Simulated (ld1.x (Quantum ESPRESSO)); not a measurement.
**Transferability test, TM potential for Ra (Z = 88)**

* Element: Ra (Z = 88)
* Generator: ld1.x (Quantum ESPRESSO) 7.5
* Type: norm-conserving Troullier–Martins (Kleinman–Bylander form)
* Functional: LDA (PZ)
* Relativity: scalar-relativistic
* Frozen core: [Rn]
* Valence charge: 2
* Reference configuration: 6d0 7s2 7p0
* Partial waves: 7s (bound): rc 3.60 bohr; 7p (bound, empty): rc 4.20 bohr; 6d (bound, empty): rc 4.20 bohr
* Local potential: the d channel
* Core correction: none

Energies are relative to the spin-unpolarised reference configuration 6d0 7s2 7p0; without spin polarisation the order of configurations can differ from experiment. Spin-polarised rows fill each open shell by Hund’s rule, majority spin first. Not all tests gave a result: 3 of 9 tests not solved or not reliable. Left out of the table: 6d0 7s1 7p0 (solver errors, printed error -1.9 eV); 6d0 7s1 7p1 (solver errors, printed error -5.4 eV); 6d0 7s1 7p0 (spin-polarised) (solver errors, printed error -1.8 eV). The frozen-core shift is the all-electron ΔE with the core orbitals held at their reference shape minus the fully relaxed ΔE.

```json
{"valence configuration": "6d0 7s1.5 7p0", "charge": "+0.5", "ΔE all-electron (eV)": "2.255", "error AE − PS (meV)": "+3.4", "frozen-core shift (meV)": "+4.0"}
{"valence configuration": "6d0 7s0 7p1", "charge": "+1", "ΔE all-electron (eV)": "8.831", "error AE − PS (meV)": "+867", "frozen-core shift (meV)": "+67"}
{"valence configuration": "6d0.5 7s1.5 7p0", "charge": "0", "ΔE all-electron (eV)": "0.999", "error AE − PS (meV)": "+14", "frozen-core shift (meV)": "+2.8"}
{"valence configuration": "6d0 7s1.5 7p0 (spin-polarised)", "charge": "+0.5", "ΔE all-electron (eV)": "2.228", "error AE − PS (meV)": "+14", "frozen-core shift (meV)": "+4.5"}
```

Problem. What are ΔE and the potential's error for 6d0 7s0 7p2?

Solution. ΔE = 5.077 eV all-electron; the error (AE − PS) is +374 meV.

Problem. What are ΔE and the potential's error for 6d1 7s0 7p0?

Solution. ΔE = 7.325 eV all-electron; the error (AE − PS) is +121 meV.

Levels in the configuration 6d0 7s1.5 7p0 (spin-polarised):

| level | all-electron (eV) | pseudo (eV) |
| --- | --- | --- |
| 7s up | -5.724 | -5.737 |
| 7s down | -5.506 | -5.431 |

These tests converged, but a pseudo level misses the all-electron one widely, so the file describes the atom poorly there or has found another state: 6d0 7s0 7p1: empty 6d by 2.1 eV.

Note: ghost state, extra bound levels that the all-electron valence spectrum of the same l lacks: s at -5.5 eV. A true bound ghost makes a file unfit for plane-wave use.

The calculation behind this took 3.4 s on one thread (processor not recorded).
